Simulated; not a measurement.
GeH6O2Si, SMILES `O[SiH](O)[GeH3]`. Total charge 0; spin multiplicity 1.

| atom | x (Å) | y (Å) | z (Å) |
| --- | --- | --- | --- |
| O1 | -0.574 | -1.581 | -1.190 |
| Si2 | -0.184 | -0.926 | 0.267 |
| O3 | -1.476 | -0.694 | 1.258 |
| Ge4 | 0.952 | 1.151 | -0.066 |
| H5 | -0.922 | -1.012 | -1.877 |
| H6 | 0.638 | -1.950 | 0.942 |
| H7 | -2.027 | 0.079 | 1.128 |
| H8 | 0.010 | 2.155 | -0.768 |
| H9 | 2.195 | 0.991 | -0.958 |
| H10 | 1.388 | 1.788 | 1.264 |

Task: What are the harmonic wavenumbers in cm⁻¹ at PBE0-D4/def2-TZVP (finite differences of forces, unscaled)? (Best estimate.)

Result: the program gave: 52, 115, 163, 178, 289, 298, 373, 451, 464, 752, 771, 774, 852, 870, 885, 886, 908, 944, 2113, 2144, 2150, 2264, 3928, 3930.

Task: Is this a minimum?

Result: Yes, all 24 modes are real.

Task: Give the ideal-gas thermochemistry at 298.15 K and 1 bar (rigid rotor, harmonic oscillator; point group Cs, symmetry number 1).

Result: Zero-point energy 158.8 kJ/mol; H(298) − E = 182.1 kJ/mol; entropy 368.1 J/(mol·K), of which translation 170.4, rotation 114.5, vibration 83.3; G(298) − E = 72.3 kJ/mol. Modes under 100 cm⁻¹ are hindered rotations or soft bends, so the harmonic entropy is rough.

Task: And at 400, 500, 600, 800 and 1000 K?

Result: 
```csv
T (K),H − E (kJ/mol),S (J/mol/K),G − E (kJ/mol)
400,195.2,406.0,32.8
500,209.9,438.6,-9.4
600,225.7,467.4,-54.8
800,260.1,516.9,-153.4
1000,297.2,558.2,-261.0
```

Wall times of runs on this molecule (10 atoms): PBE0-D4/def2-TZVP relaxation, 27 s; PBE0-D4/def2-TZVP vibrational analysis, 1.9 min. They ran on 4 threads of Arm Neoverse V1. The hosts were shared, so the times are rough. The program was a development build.
